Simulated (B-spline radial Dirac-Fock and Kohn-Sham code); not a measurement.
## X-ray lines that fill the L1 vacancy in Rn⁺

System: Rn⁺ in the configuration 1s2 2s2 2p6 3s2 3p6 3d10 4s2 4p6 4d10 4f14 5s2 5p6 5d10 6s1 6p6 (an excited configuration).

These are calculated numbers from a radial B-spline solver; the model is independent-particle radiative and Coulomb Auger rates from relativistic LDA hole-state orbitals, with Dirac-Fock energies.

| line | multipole | energy (eV) | width (meV) | share (%) |
| --- | --- | --- | --- | --- |
| L1-L2 | E1 | 724.8 | 0.254 | 0.0146 |
| L1-L3 | E1 | 3443.7 | 67.6 | 3.88 |
| L1-M2 | E1 | 13897.2 | 592 | 34.0 |
| L1-M3 | E1 | 14518.1 | 598 | 34.4 |
| L1-M4 | E2 | 15040.3 | 23.8 | 1.37 |
| L1-M5 | E2 | 15168.3 | 35.5 | 2.04 |
| L1-N2 | E1 | 17100.1 | 155 | 8.91 |
| L1-N3 | E1 | 17257.4 | 174 | 9.99 |
| L1-N4 | E2 | 17489.9 | 3.71 | 0.213 |
| L1-N5 | E2 | 17519.2 | 5.92 | 0.340 |
| L1-O2 | E1 | 17893.2 | 34.1 | 1.96 |
| L1-O3 | E1 | 17925.8 | 38.3 | 2.20 |
| L1-O4 | E2 | 18006.3 | 0.563 | 0.0323 |
| L1-O5 | E2 | 18010.8 | 0.900 | 0.0517 |
| L1-P2 | E1 | 18050.9 | 5.12 | 0.294 |
| L1-P3 | E1 | 18055.2 | 5.50 | 0.316 |

The listed lines hold 100.0 % of the radiative rate. The radiative width is 1.74 eV in the length form and 1.75 eV in the velocity form; the two differ because the transition energies are not eigenvalue differences of the potential that gave the orbitals.
